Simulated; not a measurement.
Reaction (formal exchange of groups at a B–N bond): `NBCF` + `BN=C` → `BN=CBCF` + NH₃

Computed with an electronic-structure code on PBE0-D4/def2-TZVP structures; ΔE is electronic, products minus reactants. CBS: MP2 limit from def2 TZ/QZ plus the TZ coupled-cluster correction, frozen cores. This one scheme is used for every species. Functionals use def2-TZVPP. B3LYP here is the variant with VWN-RPA as its local correlation; programs differ in this. Each species was taken in one conformer, which may not be the lowest.

```csv
level,ΔE (kJ/mol),difference from CCSD(T)/CBS
PBE-D4,132.7,-4.5
r2SCAN-D4,135.9,-1.3
PBE0-D4,136.6,-0.6
B3LYP-D4,138.4,1.2
ωB97X-V,139.9,2.7
ωB97M-V,141.1,3.9
B2PLYP,141.2,4.0
PBE,134.4,-2.8
r2SCAN,136.7,-0.5
PBE0,138.3,1.1
B3LYP,140.9,3.7
HF/def2-TZVPP,144.4,7.2
MP2/def2-TZVPP,141.0,3.8
SCS-MP2/def2-TZVPP,141.3,4.1
CCSD/def2-TZVPP,140.4,3.2
CCSD(T)/def2-TZVPP,139.1,1.9
HF/def2-QZVPP,144.2,7.0
MP2/def2-QZVPP,139.8,2.6
SCS-MP2/def2-QZVPP,140.2,3.0
HF/CBS(def2),144.1,6.9
MP2/CBS(def2),139.1,1.9
CCSD/CBS(def2),138.5,1.3
CCSD(T)/CBS,137.2,0
```

Largest T1 diagnostic among the species: 0.016.

In def2-TZVPP, CCSD(T) changes the Hartree–Fock value by −5.3 kJ/mol (the triples alone add −1.3 kJ/mol) and MP2 changes it by −3.4 kJ/mol. From PBE to PBE0 (25 % exact exchange), in def2-TZVPP and without D4, ΔE moves by +3.9 kJ/mol.

CCSD(T)/CBS has its own doubt, a few kJ/mol and more with outer-core shells, so smaller differences from it don't rank the levels.

Wall times of runs on species here (4 to 12 atoms): PBE-D4/def2-TZVPP single point (4 runs), 1.1 to 2.8 s each on 2 to 4 threads; B97M-V/def2-TZVPP single point (3 runs), 1.2 to 9 s each on 2 threads; CCSD(T)/def2-QZVPP single point, 10 s on 2 threads; CCSD(T)/def2-TZVPP single point (4 runs), 1.6 s to 4.6 min each on 2 to 4 threads. They ran on AMD EPYC 7R13 or Arm Neoverse V1. The hosts were shared, and the program was a development build.
